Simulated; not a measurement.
BF4HSi, SMILES `FB[Si](F)(F)F`. Charge 0, multiplicity 1.

```xyz
7

F     1.209   -1.052    1.490
B     0.147   -0.979    0.720
Si   -0.110    0.640   -0.480
F    -1.462    1.380   -0.127
F    -0.200    0.196   -1.995
F     1.051    1.703   -0.369
H    -0.635   -1.887    0.762
```

(1) List the harmonic frequencies (cm⁻¹, unscaled) at PBE0-D4/def2-TZVP. (Best estimate.)

(2) Is this a minimum?

(3) Give the ideal-gas thermochemistry at 298.15 K and 1 bar (rigid rotor, harmonic oscillator; point group Cs, symmetry number 1).

(4) Rotational constants (cm⁻¹)?

Answers

(1) The calculation gave: 30, 118, 172, 261, 306, 322, 422, 621, 791, 869, 967, 974, 1111, 1352, 2610.

(2) Yes, all 15 modes are real.

(3) Zero-point energy 65.4 kJ/mol; H(298) − E = 86.2 kJ/mol; entropy 357.4 J/(mol·K), of which translation 168.1, rotation 115.4, vibration 73.9; G(298) − E = -20.4 kJ/mol. Modes under 100 cm⁻¹ are hindered rotations or soft bends, so the harmonic entropy is rough.

(4) 0.1315, 0.0622, 0.06107.

Wall times of runs on this molecule (7 atoms): PBE0-D4/def2-TZVP relaxation, 15 s; PBE0-D4/def2-TZVP vibrational analysis, 57 s. They ran on 4 threads of Arm Neoverse V2. The hosts were shared, so the times are rough. The program was a development build.
